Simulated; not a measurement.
Ideal-gas functions of CH$_{4}$BBrOSi (`B[SiH](Br)C=O`) at 500 K and 1 bar, from a frequency run at PBE0-D4/def2-TZVP.

Molar mass 150.84 g/mol, point group C1 (symmetry number 1), electronic degeneracy 1, moments of inertia 115.874, 396.109, 486.879 u Å². Harmonic wavenumbers (cm⁻¹, unscaled): 65, 86, 104, 148, 182, 302, 428, 578, 610, 635, 693, 761, 899, 916, 1151, 1359, 1783, 2212, 2603, 2702, 2851.

Use S(trans) = R[1.5 ln M + 2.5 ln T − 1.1517]; rotational temperatures θ = 24.2544 K / I; S(rot) = R[ln(√π/σ · √(T³/θAθBθC)) + 1.5]; for each mode x = 1.438777 ν̃/T, S = R[x/(eˣ − 1) − ln(1 − e⁻ˣ)] and H = RT x/(eˣ − 1); 1 cm⁻¹ = 0.0119627 kJ/mol; R = 8.31446 J/(mol·K).

Problem. By hand: the entropy, in J/(mol·K).

Solution. Translation 182.2. Rotation: θ = 0.2093, 0.0612, 0.0498 K, giving 125.3. Vibration, mode by mode: 22.27, 19.95, 18.38, 15.47, 13.79, 9.74, 7.09, 4.98, 4.63, 4.37, 3.83, 3.28, 2.40, 2.31, 1.35, 0.83, 0.30, 0.11, 0.04, 0.03, 0.02, in all 135.2. Electronic 0.0. Sum 442.7 J/(mol·K).

Problem. By hand: H − E and G − E in kJ/mol, counted from the electronic energy.

Solution. Zero-point energy ½ × 21068 × 0.0119627 = 126.0; thermal vibration 32.1; translation, rotation and pV give 4 RT = 16.6. H − E = 174.7 kJ/mol, and G − E = 174.7 − 500 × 442.7/1000 = -46.7 kJ/mol.

Vibration gives 31 % of the entropy, 76.1 J/(mol·K) of it from the modes under 150 cm⁻¹: soft modes count most, and the harmonic formula is weakest for them. The sum counts one conformer and one mirror image; others add a mixing term.

Wall-clock times of runs on this molecule (9 atoms): PBE0-D4/def2-TZVP relaxation, 61 s; PBE0-D4/def2-TZVP vibrational analysis, 1.9 min. They ran on 4 threads of Intel Xeon Platinum 8488C. The hosts were shared, so the times are rough. The program was a development build.
